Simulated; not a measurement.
## Abstraction of Cl: C2H6ClGa + SiH2(CH3)(SiH2) → C2H6Ga + CH7ClSi2

Species: C2H6ClGa `C[CH2][GaH][Cl]`, singlet; SiH2(CH3)(SiH2), doublet; C2H6Ga `C[CH2][GaH]`, doublet; CH7ClSi2 `C[SiH2][SiH2]Cl`, singlet. A radical takes Cl: the energy is the difference in strength between the Ga–Cl bond broken and the Si–Cl bond made.

Shapes, held fixed at every level: PBE0-D4/def2-TZVP. Flexible molecules stand in one conformer, not always the lowest. Programs: an electronic-structure code. Electronic energies: no zero-point or thermal term.

Estimate ΔE of this reaction.

The highest level, CCSD(T)/def2-TZVPP, gives ΔE = +23.3 kJ/mol; the levels span +9.0 to +23.3. The column of differences is taken from that level and isn't an error. No measured value is set beside it here. Open shells run unrestricted. Relativity is left out for Ga. Outer-core shells of Ga are correlated, in sets that cover them unevenly. Core time is wall time times threads, on shared x86 and Arm servers, and rough.

```csv
level,kind,ΔE (kJ/mol),less CCSD(T)/def2-TZVPP,core time (sum over the molecules)
PBE-D4/def2-TZVPP,GGA,+17.0,-6.3,31 s
r2SCAN-D4/def2-TZVPP,meta-GGA,+23.0,-0.3,56 s
PBE0-D4/def2-TZVPP,global hybrid,+19.0,-4.3,39 s
wB97M-V/def2-TZVPP,range-separated hybrid,+9.0,-14.3,2.3 min
wB97X-V/def2-TZVPP,range-separated hybrid,+16.5,-6.8,1.7 min
B2PLYP/def2-TZVPP,double hybrid,+16.7,-6.6,61 s
CCSD(T)/def2-TZVPP,coupled cluster or CI,+23.3,0.0,31 min
```

Run times: 31 timed runs behind this (inputs of 9 to 11 atoms) took 1.4 s to 3.9 min of wall time each (median 5.5 s), on 4 threads of various AMD EPYC, Arm Neoverse and Intel Xeon processors (where recorded). Among them: PBE-D4/def2-TZVPP single point (4 runs), 1.4 to 3.1 s each; CCSD(T)/def2-TZVPP single point (4 runs), 70 s to 3.9 min each. This isn't a like-for-like benchmark. Some hosts were shared, and the program was a development build.
